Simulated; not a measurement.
HKO, septet, at the geometry of the source list (a higher spin typed on purpose: for a closed-shell molecule this is an excited state).

The input:
Input:
```yaml
crystal:
  periodic: [false, false, false]
  atoms:
    - {symbol: K, position_ang: [-1.19540000, -0.72060000, -0.97020000]}
    - {symbol: O, position_ang: [0.41450000, -0.04720000, 0.31440000]}
    - {symbol: H, position_ang: [0.78090000, 0.76790000, 0.65580000]}
basis:
  gaussian:
    orbitals: STO-3G
hamiltonian:
  xc: b3lyp
magnetization: {spin_polarized: false, initial_magnetization: 6}
```

Q: Predict the total energy from B3LYP/STO-3G.

A: -667.308027 Ha

Q: Estimate the number of basis functions that B3LYP/STO-3G returns for this input.

A: 19
